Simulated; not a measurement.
`C[CH](C)[Zn][F]` + HBr → `[F][Zn][Br]` + propane  (ligand exchange at a Zn–C bond)

Calculated with an electronic-structure code (gas phase, PBE0-D4/def2-TZVP geometries, no zero-point term in ΔE). CBS: MP2 limit from def2 TZ/QZ plus the TZ coupled-cluster correction, frozen cores. DFT in def2-TZVPP. For Br outer-core shells are correlated without core-valence functions, which leaves a few kJ/mol of doubt a bond. Scalar relativity is left out up to krypton. One conformer a species, not always the lowest.

`C[CH](C)[Zn][F]`:

```xyz
12

C    -0.501   -1.018   -0.809
C    -0.249    0.322   -0.126
C    -0.094    0.155    1.382
Zn    1.253    1.270   -0.912
F     2.612    2.130   -1.625
H    -0.680   -0.916   -1.882
H     0.340   -1.706   -0.680
H    -1.382   -1.508   -0.375
H    -1.113    0.971   -0.313
H     0.021    1.109    1.901
H     0.770   -0.466    1.637
H    -0.978   -0.342    1.803
```

HBr:

Cartesian coordinates in Å:
```
Br -0.556 -0.018 -0.441
H 0.556 0.018 0.441
```

`[F][Zn][Br]`:

```xyz
3

F    -1.425    0.598    1.103
Zn   -0.117    0.049    0.091
Br    1.542   -0.647   -1.193
```

`CCC`:

Cartesian coordinates in Å:
```
C 1.267 -0.208 0.061
C -0.022 0.588 0.176
C -1.250 -0.227 -0.191
H 1.414 -0.573 -0.960
H 1.249 -1.081 0.720
H 2.138 0.393 0.329
H -0.127 0.968 1.198
H 0.036 1.472 -0.469
H -2.167 0.361 -0.103
H -1.351 -1.100 0.460
H -1.186 -0.593 -1.220
```

| level | ΔE (eV) |
| --- | --- |
| BLYP | -1.57 |
| r2SCAN0 | -1.80 |
| LC-ωPBE | -1.72 |
| SCS-MP2/def2-TZVPP | -1.68 |

(1) What does CCSD(T)/CBS give? (Estimate.)

Largest T1 diagnostic among the species: 0.014.

Answers

(1) The calculation gave: -1.77 eV. The listed levels differ from it by 0.20, -0.03, 0.05, 0.09 eV.

Leaving LDA and LC-ωPBE aside and taking each functional with its dispersion term where it has one, the values, not all of them listed here, spread over 0.36 eV, from BHLYP-D4 to revPBE-D4. LDA lies +0.13 eV from PBE without D4. The D4 term adds +0.05 eV with B3LYP and +0.03 eV with PBE0; it sums over pairs of atoms, weighted by their polarisabilities, and B3LYP, whose exchange is more repulsive, gets the larger term.

B3LYP here is the variant with VWN-RPA as its local correlation; programs differ in this.

Wall times of runs on species here (2 to 12 atoms): LC-wPBE/def2-TZVPP single point (3 runs), 0.55 to 5.5 s each on 2 to 8 threads; revPBE-D4/def2-TZVPP single point (4 runs), 0.59 to 4.3 s each on 2 to 8 threads; PBE-D4/def2-TZVPP single point (4 runs), 0.55 to 4.8 s each on 2 to 8 threads; BHLYP-D4/def2-TZVPP single point (4 runs), 0.4 to 6 s each on 2 to 8 threads; CCSD(T)/def2-TZVPP single point (2 runs), 0.89 to 55 s each on 2 threads; PBE0-D4/def2-TZVP vibrational analysis (4 runs), 3.5 s to 2.6 min each on 2 to 8 threads. They ran on AMD EPYC 7R13 or Arm Neoverse V1 (where recorded). Some hosts were shared with other jobs. The program was a development build.
